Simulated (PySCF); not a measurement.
B(IMe)H3, C5H11BN2.
Geometry (PBE0-D3(BJ)/def2-SVP, Å), atoms numbered from 1 in this order:
```xyz
19
C5H11BN2 angstrom
B     -0.0263   -0.0442   -1.9207
C     -0.0112    0.0143   -0.3356
N     -0.1211    1.0825    0.4865
C     -0.2735    2.4463    0.0287
C     -0.0585    0.6932    1.8087
C      0.0939   -0.6568    1.8100
N      0.1189   -1.0496    0.4899
C      0.2654   -2.4021    0.0067
H     -1.1798    2.5448   -0.5825
H     -0.3454    3.1051    0.9030
H      0.5873    2.7420   -0.5845
H     -0.1296    1.4005    2.6299
H      0.1846   -1.3608    2.6322
H      1.1627   -2.4794   -0.6224
H      0.3468   -3.0839    0.8619
H     -0.6014   -2.6745   -0.6109
H      1.0400   -0.5582   -2.2750
H     -0.1685    1.0757   -2.3954
H     -0.9469   -0.8014   -2.2460
```

Method: delta-SCF UKS SCAN, pcX-2 on the ionised atom, pcseg-1 elsewhere, spin-free X2C (PySCF). Every row has its own mixed basis.

| ionised atom | basis functions | E(ground) (Eh) | E(ionised) (Eh) |
| --- | --- | --- | --- |
| B1 | 198 | -331.42563 | -324.35419 |
| C2 | 198 | -331.43521 | -320.72009 |
| C4 | 198 | -331.43182 | -320.69212 |
| C5 | 198 | -331.43544 | -320.72517 |
| N3 | 198 | -331.44415 | -316.50330 |

Task: Turn these total energies into binding energies.

Result: E(ionised) − E(ground), at 27.2114 eV a hartree:

| atom | environment | difference (Eh) | binding energy (eV) |
| --- | --- | --- | --- |
| B1 | boron bonded to C and 3 H | 7.07144 | 192.42 |
| C2 | carbon bonded to B and 2 N | 10.71512 | 291.57 |
| C4 | carbon bonded to N and 3 H | 10.73970 | 292.24 |
| C5 | carbon bonded to C, N and H | 10.71027 | 291.44 |
| N3 | nitrogen bonded to 3 C | 14.94085 | 406.56 |

Task: How much do the ground-state energies differ, and what would follow from using one of them for all holes?

Result: They run from -331.4441 Eh (core basis on N3) to -331.4256 Eh (on B1), 0.0185 Eh or 0.50 eV apart, though the state is the same; only basis and grid differ. Pairing the ion of B1 with the ground state of N3 would put its binding energy 0.50 eV too high.

Only 1s holes are shown. One atom of each set of topologically equivalent atoms was ionised and stands for the set; in this conformer not all members are related by symmetry, and their own values weren't computed. Isolated species at its PBE0-D3(BJ)/def2-SVP geometry (one conformer only).

Hardware: AMD EPYC, one thread, shared host. Cost: 2.6 min, 0.85 GiB resident at most.
